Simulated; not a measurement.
C₄H₇F₃, SMILES `FCCCC(F)F`, relaxed with RKS PBE0-D4/def2-TZVP in the Gaussian-basis code of the program from a PBE-D4/def2-SVP geometry. The force threshold is 0.005 eV/Å; the program also tests the step.

The species carries charge 0 and has multiplicity 1.

Start:

```xyz
14

F     1.865   -0.792   -0.412
C     1.540   -0.108    0.761
C     0.330    0.787    0.555
C    -0.969    0.057    0.196
C    -1.001   -0.533   -1.205
F    -2.239   -1.076   -1.436
F    -0.801    0.463   -2.129
H     2.424    0.498    1.061
H     1.349   -0.864    1.557
H     0.559    1.536   -0.232
H     0.178    1.358    1.495
H    -1.828    0.758    0.253
H    -1.173   -0.764    0.916
H    -0.234   -1.319   -1.379
```

```json
{"step": "1", "energy (eV)": "-12405.4988", "largest force (eV/Å)": "0.610", "largest move (Å)": "0.000"}
{"step": "2", "energy (eV)": "-12405.5513", "largest force (eV/Å)": "0.199", "largest move (Å)": "0.023"}
{"step": "3", "energy (eV)": "-12405.5567", "largest force (eV/Å)": "0.038", "largest move (Å)": "0.017"}
{"step": "4", "energy (eV)": "-12405.5571", "largest force (eV/Å)": "0.013", "largest move (Å)": "0.010"}
{"step": "5", "energy (eV)": "-12405.5576", "largest force (eV/Å)": "0.017", "largest move (Å)": "0.035"}
{"step": "6", "energy (eV)": "-12405.5578", "largest force (eV/Å)": "0.017", "largest move (Å)": "0.038"}
{"step": "7", "energy (eV)": "-12405.5578", "largest force (eV/Å)": "0.003", "largest move (Å)": "0.001"}
```

End:

```xyz
14

F     1.870   -0.828   -0.346
C     1.525   -0.110    0.791
C     0.341    0.784    0.527
C    -0.952    0.051    0.191
C    -1.003   -0.510   -1.207
F    -2.209   -1.109   -1.405
F    -0.907    0.500   -2.116
H     2.400    0.477    1.083
H     1.307   -0.839    1.579
H     0.588    1.493   -0.267
H     0.184    1.376    1.435
H    -1.805    0.729    0.282
H    -1.119   -0.776    0.888
H    -0.221   -1.237   -1.435
```

Run time 39 s (4 threads of an Arm Neoverse V2 on a shared host); peak host memory 0.8 GiB.
